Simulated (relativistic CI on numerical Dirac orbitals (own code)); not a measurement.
Radial Dirac CI calculation of Ti2+.

Command:

```sh
python run_levels.py task.json out
```

Input:

```
atom Ti  Z=22  charge=2  electrons=20
nucleus A=48  rms_radius_fm=3.5921
hamiltonian dirac-coulomb  breit=on  qed=on  c_scale=1
orbitals kli  potential=per-configuration
slater_scale 1
correlation none
mixing on
grid step=0.006 r_max=34.3
scf mixing=0.4 start=green max_iterations=150 tolerance=2e-08 node_fill=0.05
configurations
  [Ar] 3d2
end
```

Output:

```
SCF 1: [Ar] 3d2
 iter      energy (Ha)   residual   last orbital (Ha)
    1      -848.136482   1.35e+00     -1.82373
    2      -851.578305   5.10e-01     -1.17668
    3      -852.109666   6.17e-02     -0.94112
    4      -852.126145   3.85e-02     -1.00285
    5      -852.129838   6.61e-03     -0.98004
    6      -852.129874   1.16e-04     -0.97162
    7      -852.129881   3.64e-05     -0.97173
    8      -852.129884   5.00e-06     -0.97170
    9      -852.129884   1.80e-06     -0.97170
   10      -852.129884   2.76e-08     -0.97170
   11      -852.129884   5.36e-10     -0.97170
orbital energies (Ha): 2s -20.6446  2p1/2 -17.3816  2p3/2 -17.1694  3s -3.1395  3p1/2 -2.2813  3p3/2 -2.2577  3d3/2 -0.9736  3d5/2 -0.9717
configuration averages (Ha): Dirac-Coulomb, Breit, QED
  3d2                           -852.129884    0.264534    0.175507
levels: no., configuration, term, J, E (cm-1), weight
   1 3d2                    3F   2                0.0  1.00
   2 3d2                    3F   3              162.1  1.00
   3 3d2                    3F   4              370.3  1.00
   4 3d2                    1D   2            11189.3  1.00
   5 3d2                    3P   0            13419.4  1.00
   6 3d2                    3P   1            13473.1  1.00
   7 3d2                    3P   2            13568.3  1.00
   8 3d2                    1G   4            17380.5  1.00
   9 3d2                    1S   0            42640.7  1.00
lowest total energy -851.728437 Ha
end: converged
```

Against the reference input this run has: grid step 0.006. The reference run ends at -851.728396 Ha with Breit and QED terms.

With so few configurations and no correlation, terms lie too far apart (by 10 to 50 % or more near neutrality), their order can be wrong, and levels of other configurations are missing. Terms and fine structure of an open d or f shell near neutrality can be off by tens of per cent either way.
